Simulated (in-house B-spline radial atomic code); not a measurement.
RPA and G0W0 for the nobelium ion No⁺, [Rn] 5f14 7s1, highest spin, as one setting changes: the highest l of the empty states. Start: PBE. A dash marks a level of low quasi-particle weight. Computed with an all-electron radial atomic-structure program (B-spline basis): all electrons, scalar-relativistic (spin-free one-electron X2C), finite nucleus, each spin shell either full or empty, empty states to the listed l with an (l + 1/2)⁻⁴ tail; G0W0 by contour deformation at full frequency.

Without the two-electron picture change, the correlation of inner shells comes somewhat too large for so heavy an element.

RPA overbinds a lone outer s electron by self-correlation, and G0W0 tends to as well.

```tsv
highest l of the empty states	RPA summed (Eh)	RPA extrapolated (Eh)	G0W0 level (eV)
5	-8.3351	-9.9944	7s up -13.265
6	?	?	?
7	-9.2913	-9.9749	7s up -13.241
8	-9.4853	-9.9454	7s up -13.236
9	?	?	?
10	-9.6713	-9.8871	7s up -13.233
11	-9.7167	-9.8695	7s up -13.232
```

What belongs in the row for 9?

RPA summed (Eh): -9.6001; RPA extrapolated (Eh): -9.9103; G0W0 level (eV): 7s up -13.234.

What belongs in the row for 6?

RPA summed (Eh): -8.9569; RPA extrapolated (Eh): -10.025; G0W0 level (eV): 7s up -13.238.

Timing: 7 timed runs behind this took 14 to 29 s of wall time each (median 22 s), on one thread (processor not recorded).
